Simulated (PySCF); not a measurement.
Members of one family of related compounds. Computed, not measured: TDDFT B3LYP/def2-SVPD, vertical, gas phase, core orbitals frozen in the response (PySCF). Geometries: PBE0-D3(BJ)/def2-SVP; one conformer of each isolated species. Triplets are in the Tamm–Dancoff approximation. 'Strongest' means the level of largest summed f among the lowest 10 singlets; it needn't be the same kind of state in each.

Question: Rank by computed lowest singlet excitation energy, highest first.
A. `B1NBN(C2CCC2)BN1`
B. `C=CN1BNBNB1`
C. `FC(F)(F)CN1BNBNB1`
D. `CC(=O)N1BNBNB1`
E. `BN1BNBNB1`
F. `CC(C)(C)N1BNBNB1`

Answer: C (6.54 eV), F (6.38 eV), A (6.25 eV), E (6.12 eV), B (5.17 eV), D (4.74 eV).

| SMILES | S1 (eV) | f (S1) | LUMO (eV) | T1 (eV) | f (strongest) | S1 mainly |
| --- | --- | --- | --- | --- | --- | --- |
| FC(F)(F)CN1BNBNB1 | 6.54 | 0.001 | -0.32 | 6.01 | 0.34 | H→L+1 (61%) |
| CC(C)(C)N1BNBNB1 | 6.38 | 0.012 | 0.06 | 5.77 | 0.30 | H→L+1 (60%) |
| B1NBN(C2CCC2)BN1 | 6.25 | 0.021 | -0.01 | 5.67 | 0.29 | H→L+1 (50%) |
| BN1BNBNB1 | 6.12 | 0.000 | -1.19 | 5.57 | 0.32 | H-1→L (96%) |
| C=CN1BNBNB1 | 5.17 | 0.138 | -0.66 | 3.90 | 0.28 | H→L (83%) |
| CC(=O)N1BNBNB1 | 4.74 | 0.001 | -1.12 | 4.30 | 0.27 | H→L (90%) |

H and L stand for HOMO and LUMO.

Mean S1 by what the SMILES shows (count): single bonds only 6.32 eV (4); a double or triple bond but no aromatic ring 4.96 eV (2).


Time and hardware: 6 timed runs behind this (TDDFT B3LYP/def2-SVPD; inputs of 14 to 24 atoms) took 68 s to 13 min of wall time each (median 4.9 min), on one thread of various Arm Neoverse processors. The hosts were shared, so the times are rough.
